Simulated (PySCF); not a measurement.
C4H12AlN, SMILES CC(C)(C)[NH][AlH2], singlet, GFN2-xTB optimised geometry.

```
18

Al     0.86     1.42     0.00
H      2.40     1.42     0.00
H      0.14     2.78     0.00
N     -0.06    -0.11     0.00
C     -0.45    -0.75    -1.26
C     -1.97    -0.83    -1.37
C      0.11     0.12    -2.38
C      0.15    -2.16    -1.34
H     -0.41    -0.66     0.78
H     -2.40     0.16    -1.30
H     -2.27    -1.28    -2.32
H     -2.38    -1.45    -0.57
H     -0.13    -0.28    -3.36
H      1.20     0.19    -2.27
H     -0.30     1.13    -2.29
H     -0.09    -2.63    -2.29
H      1.24    -2.10    -1.24
H     -0.23    -2.78    -0.54
```

Density from CAM-B3LYP/def2-SVP in PySCF at that geometry.

Minimum of the electron density along straight lines between bonded atoms, close to the bond critical point (lines longer than 1.1 times the sum of covalent radii, or with two minima, are not listed):

```json
[
 {"bond": "Al1–H2", "length / Å": "1.545", "ρ at the minimum / e bohr⁻³": "0.085", "∇²ρ there / e bohr⁻⁵": "0.30", "position (fraction from the first atom)": "0.50"},
 {"bond": "Al1–H3", "length / Å": "1.545", "ρ at the minimum / e bohr⁻³": "0.085", "∇²ρ there / e bohr⁻⁵": "0.30", "position (fraction from the first atom)": "0.50"},
 {"bond": "Al1–N4", "length / Å": "1.780", "ρ at the minimum / e bohr⁻³": "[?]", "∇²ρ there / e bohr⁻⁵": "[?]", "position (fraction from the first atom)": "0.42"},
 {"bond": "N4–C5", "length / Å": "1.463", "ρ at the minimum / e bohr⁻³": "0.265", "∇²ρ there / e bohr⁻⁵": "-0.72", "position (fraction from the first atom)": "0.60"},
 {"bond": "C5–C6", "length / Å": "1.533", "ρ at the minimum / e bohr⁻³": "0.248", "∇²ρ there / e bohr⁻⁵": "-0.58", "position (fraction from the first atom)": "0.50"},
 {"bond": "C5–C7", "length / Å": "1.524", "ρ at the minimum / e bohr⁻³": "0.252", "∇²ρ there / e bohr⁻⁵": "-0.60", "position (fraction from the first atom)": "0.49"},
 {"bond": "C5–C8", "length / Å": "1.533", "ρ at the minimum / e bohr⁻³": "0.248", "∇²ρ there / e bohr⁻⁵": "-0.58", "position (fraction from the first atom)": "0.50"},
 {"bond": "N4–H9", "length / Å": "1.015", "ρ at the minimum / e bohr⁻³": "0.326", "∇²ρ there / e bohr⁻⁵": "[?]", "position (fraction from the first atom)": "0.76"},
 {"bond": "C6–H10", "length / Å": "1.088", "ρ at the minimum / e bohr⁻³": "0.277", "∇²ρ there / e bohr⁻⁵": "-1.03", "position (fraction from the first atom)": "0.63"},
 {"bond": "C6–H11", "length / Å": "1.087", "ρ at the minimum / e bohr⁻³": "0.276", "∇²ρ there / e bohr⁻⁵": "-1.02", "position (fraction from the first atom)": "0.62"},
 {"bond": "C6–H12", "length / Å": "1.088", "ρ at the minimum / e bohr⁻³": "0.276", "∇²ρ there / e bohr⁻⁵": "-1.01", "position (fraction from the first atom)": "0.62"},
 {"bond": "C7–H13", "length / Å": "1.087", "ρ at the minimum / e bohr⁻³": "0.277", "∇²ρ there / e bohr⁻⁵": "-1.04", "position (fraction from the first atom)": "0.63"},
 {"bond": "C7–H14", "length / Å": "1.093", "ρ at the minimum / e bohr⁻³": "0.274", "∇²ρ there / e bohr⁻⁵": "-0.99", "position (fraction from the first atom)": "0.62"},
 {"bond": "C7–H15", "length / Å": "1.093", "ρ at the minimum / e bohr⁻³": "0.273", "∇²ρ there / e bohr⁻⁵": "-0.98", "position (fraction from the first atom)": "0.62"},
 {"bond": "C8–H16", "length / Å": "1.087", "ρ at the minimum / e bohr⁻³": "0.276", "∇²ρ there / e bohr⁻⁵": "-1.02", "position (fraction from the first atom)": "0.62"},
 {"bond": "C8–H17", "length / Å": "1.088", "ρ at the minimum / e bohr⁻³": "0.277", "∇²ρ there / e bohr⁻⁵": "-1.03", "position (fraction from the first atom)": "0.63"},
 {"bond": "C8–H18", "length / Å": "1.088", "ρ at the minimum / e bohr⁻³": "0.276", "∇²ρ there / e bohr⁻⁵": "-1.01", "position (fraction from the first atom)": "0.62"}
]
```

Complete the blanks.


- Al1–N4, ρ at the minimum / e bohr⁻³: 0.096
- Al1–N4, ∇²ρ there / e bohr⁻⁵: 0.65
- N4–H9, ∇²ρ there / e bohr⁻⁵: -1.46
